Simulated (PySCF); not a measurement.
Predicted microwave data (PBE0/pcSseg-1 in PySCF (dipole) on a GFN2-xTB geometry, gas phase) for one isomer of C4H10O3S:

```
Rotational constants : A = 2931, B = 1331, C = 1223 MHz
Dipole components    : |μa| = 0.88 D, |μb| = 0.81 D, |μc| = 2.63 D
Inertial defect      : -139.03 u·Å²
κ                    : -0.87
```

Question: Which structure is it? (One computed conformer of each.)
A. `[CH3:1][C:2]([CH3:3])([CH3:4])[S:5](=[O:6])(=[O:7])[OH:8]` with C2–S5–O8–H 124°
B. `[CH3:1][CH:2]([CH3:3])[CH2:4][S:5](=[O:6])(=[O:7])[OH:8]` with C1–C2–C4–S5 75°, C2–C4–S5–O6 -46°, C4–S5–O8–H -152°
C. `[CH3:1][CH2:2][CH2:3][O:4][S:5]([CH3:6])(=[O:7])=[O:8]` with C1–C2–C3–O4 -58°, C2–C3–O4–S5 -64°, C3–O4–S5–C6 -149° (propyl methanesulfonate)

Answer: B. It is CC(C)CS(=O)(=O)O, an asymmetric top, point group C1. The candidates at the same level (rigid rotor, commonest isotopes):

| SMILES | A (MHz) | B (MHz) | C (MHz) | μa (D) | μb (D) | μc (D) | Δ (u·Å²) | point group | rotor |
| --- | --- | --- | --- | --- | --- | --- | --- | --- | --- |
| CC(C)CS(=O)(=O)O | 2931 | 1331 | 1223 | 0.88 | 0.81 | 2.63 | -139.03 | C1 | asymmetric top |
| CC(C)(C)S(=O)(=O)O | 2380 | 1610 | 1588 | 2.98 | 2.35 | 0.05 | -208.06 | – | – |
| CCCOS(C)(=O)=O | 3191 | 1244 | 1176 | 0.32 | 1.77 | 2.36 | -134.95 | C1 | near-prolate asymmetric top |

`CC(C)(C)S(=O)(=O)O` has C 30 % too high; `CCCOS(C)(=O)=O` has A 9 % too high. No structure here is proved a minimum.

Time and hardware: 3 timed runs behind this (PBE0/pcSseg-1 NMR shielding; inputs of 18 atoms) took 28 to 32 s of wall time each, on one thread (processor not recorded).
